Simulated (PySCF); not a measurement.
## Spinor energies of Rn⁶⁴⁺ (radon, charge +64)

Start: [Ar] 3d4; 3d3/2 filled at m_j = -3/2, -1/2, +1/2, +3/2. Calculated with PySCF 2.14 in an even-tempered Gaussian basis (15 s from 21 bohr⁻², ratio 2.8; 13 p from 28 bohr⁻², ratio 2.8; 8 d from 28 bohr⁻², ratio 2.8; 3 f from 90 bohr⁻², ratio 3): generalised Hartree-Fock with the X2C-1e Hamiltonian and a Gaussian nucleus; one run each with spin-orbit coupling (SO) switched off, then screened by Boettger's factors.

| spinor shell | electrons | ε, spin-free (eV) | ε, screened SO (eV) | weight of nominal j (screened SO) | rms radius, screened SO (bohr) |
| --- | --- | --- | --- | --- | --- |
| 1s1/2 | 2 | -103731.3 | -103668.8 | 1.000 | 0.0169 |
| 2s1/2 | 2 | -22804.0 | -22778.8 | 1.000 | 0.0679 |
| 2p1/2 | 2 | -20080.3 | -22114.9 | 1.000 | 0.0572 |
| 2p3/2 | 4 | -20080.3 | -19302.4 | 1.000 | 0.0656 |
| 3s1/2 | 2 | -8650.5 | -8642.2 | 1.000 | 0.168 |
| 3p1/2 | 2 | -7848.5 | -8384.2 | 1.000 | 0.159 |
| 3p3/2 | 4 | -7848.5 | -7637.5 | 1.000 | 0.175 |
| 3d3/2 | 4 | -7220.0 | -7292.1 | 1.000 | 0.149 |

| quantity | spin-free | screened SO |
| --- | --- | --- |
| E (hartree) | -19283.68415 | -19346.47648 |
| M_J | 0 | 0 |
| ⟨J²⟩ | 4.000 | 0.000 |
| ⟨L²⟩ | 6.000 | 2.516 |
| ⟨S²⟩ | 6.000 | 2.516 |

Breit and QED terms are absent; they matter most for the inner s and p1/2 levels.

Densities and radii are taken from the X2C orbitals without a picture-change correction, which distorts them close to the nucleus.

Without spin-orbit coupling the j labels of p, d and f shells carry no meaning; the spin-free column gives the mean over the occupied spinors of each nl shell, and its ⟨J²⟩ belongs to a mixture of degenerate components.

Of two timed runs behind this, the shorter took 4.6 s of wall time and the longer 11 s, on one thread of Arm Neoverse V2. The hosts were shared with other jobs, which can slow a run. Work shared with other runs, such as the integrals, isn't counted.
